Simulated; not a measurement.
Reaction (formal exchange of groups at the Si–S bond): `CS[Si](F)(Cl)Cl` + `N[CH2][GeH3]` → `F[Si](Cl)(Cl)[GeH3]` + `CSCN`

Calculated with an electronic-structure code (gas phase, PBE0-D4/def2-TZVP geometries, no zero-point term in ΔE). CBS: MP2 limit from def2 TZ/QZ plus the TZ coupled-cluster correction, frozen cores. Functionals use def2-TZVPP. B3LYP here is the variant with VWN-RPA as its local correlation; programs differ in this. For Ge outer-core shells are correlated without core-valence functions, which leaves a few kJ/mol of doubt a bond. Scalar relativity is left out up to krypton. Each species was taken in one conformer, which may not be the lowest.

Q: Is it downhill or uphill in electronic energy at CCSD(T)/CBS, and by how much? (Best estimate.)

A: the program gave: Uphill: ΔE = +13.2 kcal/mol.

Q: What do these levels give: r2SCAN-D4, B97M-V, B3LYP-D4, PBE-QIDH, PBE, B3LYP, r2SCAN0, HF/def2-SVP, CCSD/def2-SVP, CCSD(T)/def2-SVP, HF/def2-TZVPP, MP2/CBS(def2)? (An estimate is asked.)

A: The calculation gave: r2SCAN-D4 11.7, B97M-V 12.8, B3LYP-D4 11.4, PBE-QIDH 12.9, PBE 9.1, B3LYP 10.5, r2SCAN0 12.2, HF/def2-SVP 13.6, CCSD/def2-SVP 12.6, CCSD(T)/def2-SVP 12.3, HF/def2-TZVPP 13.4, MP2/CBS(def2) 14.7 kcal/mol.

Largest T1 diagnostic among the species: 0.011.

From PBE to PBE0 (25 % exact exchange), in def2-TZVPP and without D4, ΔE moves by +1.6 kcal/mol. Leaving LDA and LC-ωPBE aside and taking each functional with its dispersion term where it has one, the values, not all of them listed here, spread over 3.4 kcal/mol, from PBE-D4 to ωB97M-V.

Wall times of runs on species here (8 to 11 atoms): PBE-D4/def2-TZVPP single point (4 runs), 2.4 to 3.6 s each; CCSD(T)/def2-SVP single point (4 runs), 4.2 to 6.5 s each; wB97M-V/def2-TZVPP single point (4 runs), 9.5 to 16 s each; CCSD(T)/def2-TZVPP single point (4 runs), 76 s to 7.8 min each. They ran on 2 to 4 threads of various Arm Neoverse and Intel Xeon processors. The hosts were shared, and the program was a development build.
